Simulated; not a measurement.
A nudged elastic band was laid between two geometries of CH5FO3Si (11 atoms, charge 0, multiplicity 1).

All numbers below come from an electronic-structure code, RKS PBE-D4/STO-3G.

| Property | Result |
| --- | --- |
| movable images | 5 |
| climbing image | yes |
| spring | 5.0 eV/Å² |
| optimiser | quadratic models (default) |
| start path | IDPP |
| force threshold | 0.05 eV/Å |
| iteration limit | 60 |
| end points | relaxed |

Initial state:

```xyz
11
Properties=species:S:1:pos:R:3
O -1.168 -1.205 -0.457
Si -0.238 -0.116 0.480
O 0.607 -0.969 1.721
O -1.007 1.179 1.308
C 0.724 0.706 -0.988
F 0.175 0.049 -2.161
H -0.804 -0.877 -1.402
H 0.635 -1.932 1.344
H -1.234 0.758 2.224
H 0.545 1.806 -1.074
H 1.831 0.544 -0.974
```

Final state:

```xyz
11
Properties=species:S:1:pos:R:3
O -1.991 -0.303 0.037
Si -0.298 -0.195 0.341
O -0.031 -1.784 0.955
O 0.096 1.039 1.487
C 0.816 0.340 -1.162
F 0.803 -0.546 -2.267
H -2.197 0.591 -0.440
H 0.999 -1.827 1.042
H -0.492 0.792 2.302
H 0.492 1.367 -1.489
H 1.868 0.468 -0.784
```

Question: Which bonds break or form, and what moves?

Answer: No bond is made or broken. The dihedral O1–Si2–O3–H8 goes from 22 to 173°.

Question: Give the energies along the band, and the barrier.

Answer: The run converged. The highest image is number 6 of 0 to 6, 7.5 kcal/mol above the first end and 0.0 kcal/mol above the last; the last end lies 7.5 kcal/mol above the first. The highest image is an end point: on this band no image between the ends rises above it. Limits of this set-up: minimal basis.

| image | path coordinate (Å) | energy (kcal/mol) | dihedral O1–Si2–O3–H8 (°) |
| --- | --- | --- | --- |
| 0 | 0.00 | 0.0 | 22 |
| 1 | 0.95 | 1.4 | 72 |
| 2 | 1.91 | 3.1 | 147 |
| 3 | 2.86 | 4.7 | 175 |
| 4 | 3.81 | 7.3 | 176 |
| 5 | 4.77 | 7.5 | 174 |
| 6 | 5.19 | 7.5 | 173 |

Time of the run: 3.9 min on 1 thread of Intel(R) Xeon(R) 6975P-C (Granite Rapids) (shared host), peak memory 0.11 GiB.
